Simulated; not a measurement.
Two structures, one formula

The two ends of one reaction step of C$_{3}$H$_{13}$NSi, singlet (PBE0-D4/def2-TZVP).

A:

```csv
atom,x (Å),y (Å),z (Å)
Si1,-0.0467,1.4867,-0.0082
C2,0.4522,-2.7137,0.0945
C3,-0.4644,0.8431,-1.7091
C4,-1.2230,0.8693,1.3021
H5,-0.1551,2.9818,-0.0490
H6,0.9061,-1.7321,0.2351
N7,1.5369,0.9181,0.3961
H8,0.9095,-3.2107,-0.7613
H9,-0.6177,-2.6025,-0.0851
H10,0.6046,-3.3211,0.9869
H11,-1.4548,1.1865,-2.0191
H12,0.2536,1.1991,-2.4531
H13,-0.4568,-0.2494,-1.7258
H14,-0.9443,1.2438,2.2909
H15,-2.2415,1.2098,1.0980
H16,-1.2253,-0.2226,1.3412
H17,1.8813,1.0636,1.3327
H18,2.2851,1.0504,-0.2671
```

B:

```tsv
atom	x (Å)	y (Å)	z (Å)
Si1	-0.3937	0.1527	-0.5600
C2	0.2752	-1.5938	-0.5289
C3	-1.6196	0.3717	-1.9615
C4	-1.1786	0.5815	1.0827
H5	0.7462	1.0955	-0.8042
H6	3.3244	-0.1521	1.6473
N7	2.4374	0.3239	1.7575
H8	0.7828	-1.8469	-1.4631
H9	-0.5326	-2.3159	-0.3796
H10	0.9856	-1.7030	0.2942
H11	-1.9968	1.3967	-2.0006
H12	-1.1604	0.1463	-2.9274
H13	-2.4768	-0.2957	-1.8347
H14	-0.4509	0.4472	1.8866
H15	-1.5319	1.6156	1.1019
H16	-2.0341	-0.0690	1.2855
H17	2.5539	1.0017	2.5008
H18	2.2698	0.8438	0.9037
```

Basis: def2-TZVPP; cores frozen in the correlated methods. B3LYP uses VWN-RPA correlation.

(1) Which structure is lower at CCSD(T), and by how much? (To be estimated.)

No T1 diagnostic of these runs exceeds 0.009.

## Answers

(1) The calculation gives: A, by 12.37 kcal/mol (electronic energy, against the other). By their contacts, A is a complex of C₂H₉NSi (C[SiH](C)N) + CH₄ and B is a complex of C₃H₁₀Si (C[SiH](C)C) + NH₃.

All methods give the same order:

| method | E(B) − E(A) (kcal/mol) |
| --- | --- |
| SPW92 | 11.33 |
| PBE-D4 | 11.15 |
| BLYP-D4 | 12.71 |
| r2SCAN-D4 | 12.61 |
| B97M-V | 12.75 |
| PBE0-D4 | 11.66 |
| B3LYP-D4 | 13.06 |
| r2SCAN0-D4 | 12.75 |
| BHLYP-D4 | 13.76 |
| CAM-B3LYP-D4 | 13.49 |
| wB97X-V | 12.44 |
| wB97M-V | 12.34 |
| B2PLYP | 13.22 |
| PBE-QIDH | 12.36 |
| RPA on PBE | 12.17 |
| HF | 15.08 |
| MP2 | 12.72 |
| CCSD | 12.69 |
| CCSD(T) | 12.37 |

For scale, one of the runs: CCSD(T)/def2-TZVPP, 348 basis functions, launched by `dft run in.yaml --threads 4 --pin off --events-out ev --progress --plain --max-ram 46080MiB --backend cuda --devices 0, --max-vram 37GiB`. Hardware: 4 CPU threads of an AMD EPYC 7R13 and a share of one NVIDIA H100, shared host. Wall time 6 s; peak host memory 0.89 GiB.
